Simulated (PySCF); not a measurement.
**Relativistic effects on the NMR shieldings of `[CH3][Cd][CH3]`, C2H6Cd**

Cartesian coordinates in Å; atom numbers follow the order of the lines, from 1:
```xyz
9

Cd    0.024   -0.015   -0.003
C     0.006   -0.033    2.112
H    -0.456    0.886    2.505
H     1.026   -0.101    2.520
H    -0.569   -0.891    2.495
C     0.026    0.015   -2.118
H    -1.003    0.001   -2.511
H     0.558   -0.856   -2.529
H     0.520    0.924   -2.497
```

Level of theory for the GIAO shieldings: PBE0/pcJ-1 (dyall-v2z on Cd), isolated molecule, finite nuclei, structure from PBE0-D3(BJ)/def2-SVP (PySCF integrals, density fitting).

Equivalent atoms are averaged.

Isotropic shieldings, non-relativistic:
```
            atoms  σ (ppm)
              Cd1     3101
            C2/C6    201.2
H3/H4/H5/H7/H8/H9    31.91
```

Question: Give the shieldings of the two-component calculation and the changes.

Answer: 
```
            atoms  place against the nearest atom past Zn  scalar change  spin change  σ, full (ppm)
              Cd1                                  itself            +22         +730           3853
            C2/C6                                  bonded           -5.1         -6.8          189.3
H3/H4/H5/H7/H8/H9                            2 bonds away          -0.23        -0.07          31.60
```

Scalar change: spin-free X2C less non-relativistic. Spin change: spin–orbit X2C less spin-free X2C; at a heavy nucleus it also holds the spin-dependent field terms, which shield all compounds of the element alike (a few ppm at F already). Among H and C the largest spin change is at C2/C6 (bonded): deshielded by 6.8 ppm, so its chemical shift rises against a spin-free estimate.

Question: How much does spin–orbit coupling lower the total energy, and what happens to the HOMO–LUMO gap?

Answer: With screened-nuclear spin–orbit coupling the energy falls by 17.3 eV, nearly all of it in the cores of the heavy atoms; the gap goes from 6.81 to 6.76 eV.

Cost: 3 timed runs behind this (PBE0/pcJ-1 Cd:dyall-v2z NMR shielding; inputs of 9 atoms) needed 24 to 89 s of wall time each, on one thread of Arm Neoverse V2. The hosts were shared with other jobs.
